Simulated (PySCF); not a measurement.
Geometry:
```json
{"atom": "In1", "x (Å)": "0.542", "y (Å)": "0.944", "z (Å)": "-1.365"}
{"atom": "H2", "x (Å)": "-0.684", "y (Å)": "2.032", "z (Å)": "-1.848"}
{"atom": "H3", "x (Å)": "2.129", "y (Å)": "0.500", "z (Å)": "-1.818"}
{"atom": "N4", "x (Å)": "0.551", "y (Å)": "1.002", "z (Å)": "0.906"}
{"atom": "C5", "x (Å)": "0.989", "y (Å)": "1.829", "z (Å)": "1.675"}
{"atom": "S6", "x (Å)": "1.555", "y (Å)": "2.903", "z (Å)": "2.676"}
{"atom": "In7", "x (Å)": "-0.517", "y (Å)": "-0.957", "z (Å)": "1.366"}
{"atom": "H8", "x (Å)": "0.710", "y (Å)": "-2.043", "z (Å)": "1.850"}
{"atom": "H9", "x (Å)": "-2.102", "y (Å)": "-0.506", "z (Å)": "1.817"}
{"atom": "N10", "x (Å)": "-0.523", "y (Å)": "-1.014", "z (Å)": "-0.906"}
{"atom": "C11", "x (Å)": "-0.975", "y (Å)": "-1.846", "z (Å)": "-1.660"}
{"atom": "S12", "x (Å)": "-1.559", "y (Å)": "-2.928", "z (Å)": "-2.643"}
```

All values are calculated (PySCF): σ from GIAO-PBE0/pcSseg-1 (def2-TZVP on In), PBE0-D3(BJ)/def2-SVP structure. Equivalent nuclei averaged, one computed conformer, scalar relativity only through the core potential, in vacuum.

Referencing at the same level of theory: TMS for ¹³C (184.41 ppm), ¹H (31.27 ppm); ¹⁵N (265.67 ppm) vs NH3; ³³S (495.66 ppm) vs CS2.

| atoms | nucleus | count | δ (ppm) |
| --- | --- | --- | --- |
| S6/S12 | ³³S | 2 | ? |
| C5/C11 | ¹³C | 2 | 168.4 |
| H2/H3/H8/H9 | ¹H | 4 | 5.53 |
| N4/N10 | ¹⁵N | 2 | ? |

Complete the table.

## Answers


- N4/N10: 144.7 ppm, nitrogen bonded to C, 2 In
- S6/S12: -213 ppm, sulfur bonded to C

In is described by an effective core potential, so it has no shielding of its own here; spin–orbit effects on the atoms bonded to it, which can be large, are absent, and the values of these neighbours are rough. Shifts are as computed, not scaled to solution data. Of 1211 compounds with measured shifts, 218 miss one by over three times the rms of a fit or turn the order of signals round; such compounds aren't used in these exercises. Experimental scales use liquid or dissolved standards, which lie at an offset from isolated NH3 (liquid NH3: subtract about 20 ppm).

Run time: the PBE0/pcSseg-1 In:def2-TZVP NMR shielding run behind this (12 atoms in its input) took 63 s on one thread of Arm Neoverse V1, with a peak memory of 1.2 GiB. The host was shared with other jobs, which can slow a run.
